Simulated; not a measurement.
# Reading a saddle point

A first-order saddle point of Si$_{2}$H$_{6}$ClOF$_{3}$, closed shell, PBE0-D4/def2-TZVP, with one imaginary mode of 651i cm⁻¹:

```xyz
13
angstrom
Si -0.4527 0.9853 -0.6193
Si -0.8215 -0.7097 1.1858
F 0.3502 0.6975 -1.9921
F -1.0415 2.4541 -0.4819
Cl -2.3017 0.1513 -1.2981
H 2.0330 0.0841 -0.1209
F 0.9723 1.4348 0.1904
H 0.6972 -0.7634 -0.0267
O 1.8233 -0.8579 -0.3479
H -1.6754 0.3565 1.7772
H 0.2225 -1.0333 2.2051
H -1.6015 -1.9193 0.8485
H 1.7957 -0.8798 -1.3198
```

Computed with an electronic-structure code (basis: def2-TZVPP and def2-QZVPP); correlated methods freeze the cores. Extrapolation: Hartree–Fock as exp(−7.88 √X), correlation as X^−2.97.

Problem. Which contacts change along the imaginary mode, and what lies on either side? (Judge from chemistry; the calculation decides.)

Solution. Computed: The step is Si₂H₃ClF₂ ([F][Si]([F])([SiH3])[Cl]) + H₂O + HF → SiClF₃ ([F][Si]([F])([F])[Cl]) + SiH₄ + H₂O, with the molecules in contact on both sides. Shortening one way: Si1–F7, Si2–H8, H6–O9; lengthening the same way: Si1–Si2, H6–F7, H8–O9.
| pair | one side (Å) | saddle (Å) | other side (Å) |
| --- | --- | --- | --- |
| Si1–F7 | 2.98 | 1.70 | 1.57 |
| Si2–H8 | 5.26 | 1.94 | 1.49 |
| H6–O9 | 1.57 | 0.99 | 0.96 |
| Si1–Si2 | 2.33 | 2.50 | 4.58 |
| H6–F7 | 0.96 | 1.75 | 2.83 |
| H8–O9 | 0.96 | 1.17 | 3.00 |

Problem. Which side is lower, and how far does the saddle lie above each? (An estimate is asked for; the value comes from the calculation.)

Solution. By the calculation: The side with Si1–F7, Si2–H8, H6–O9 short is lower by 1.125 eV; the saddle lies 2.866 eV above it and 1.741 eV above the other (CCSD(T) at an estimated basis limit (MP2 extrapolated from triple and quadruple zeta, plus CCSD(T) − MP2 in triple zeta); electronic energies).

No T1 diagnostic of these runs exceeds 0.013.

Labels in which every atom is bracketed show which atoms are joined, not bond orders.

For scale, one of the runs: CCSD(T)/def2-TZVPP, 334 basis functions, launched by `dft run in.yaml --threads 4 --pin off --events-out ev --progress --plain --max-ram 66560MiB --backend cuda --devices 0, --max-vram 37GiB`. Time: 11 s of wall clock on 4 CPU threads of an AMD EPYC 7R13 and a share of one NVIDIA H100; the host was shared. Peak host memory: 0.84 GiB.
